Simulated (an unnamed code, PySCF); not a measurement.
This PySCF input computes a CCSD(T)/cc-pVDZ energy:

```python
from pyscf import gto, scf, mp, cc as ccmod

mol = gto.M(
    atom='''
    F    -1.05585906   -0.76533422   -0.06923372
    O     0.75895965    0.15060829   -1.57133207
    H     0.76047728    1.02197646   -1.16283373
    H     0.01375699   -0.30736923   -1.04543384
    O     0.24135881    0.57446761    1.63692393
    H     1.10263810    0.32849352    1.28500004
    H    -0.37668857    0.04430007    1.02163606
    ''',
    basis='cc-pvdz',
    charge=-1,
    spin=0,
    verbose=4,
)

mf = scf.RHF(mol)
mf.conv_tol = 1e-10
mf.max_cycle = 100
mf.kernel()
mp2 = mp.MP2(mf, frozen=3).run()
cc = ccmod.CCSD(mf, frozen=3)
cc.max_cycle = 100
cc.kernel()
et = cc.ccsd_t()
print(f'E(CCSD(T)) = {cc.e_tot + et:.9f}')
```

Question: Write an input for the same energy in the unnamed code and say what it gives.

Answer: 
Unnamed-code input:
```yaml
crystal:
  periodic: [false, false, false]
  atoms:
    - {symbol: F, position_ang: [-1.05585906, -0.76533422, -0.06923372]}
    - {symbol: O, position_ang: [0.75895965, 0.15060829, -1.57133207]}
    - {symbol: H, position_ang: [0.76047728, 1.02197646, -1.16283373]}
    - {symbol: H, position_ang: [0.01375699, -0.30736923, -1.04543384]}
    - {symbol: O, position_ang: [0.24135881, 0.57446761, 1.63692393]}
    - {symbol: H, position_ang: [1.10263810, 0.32849352, 1.28500004]}
    - {symbol: H, position_ang: [-0.37668857, 0.04430007, 1.02163606]}
basis:
  gaussian:
    orbitals: cc-pVDZ
total_charge: -1
magnetization: {spin_polarized: false}
correlation: {method: ccsd_t, electrons: outside_noble_gas}
```
It gives -252.16174 Eh, and PySCF -252.16175 Eh, a difference of 0.01 mEh.

It need not be the lowest isomer of its formula.
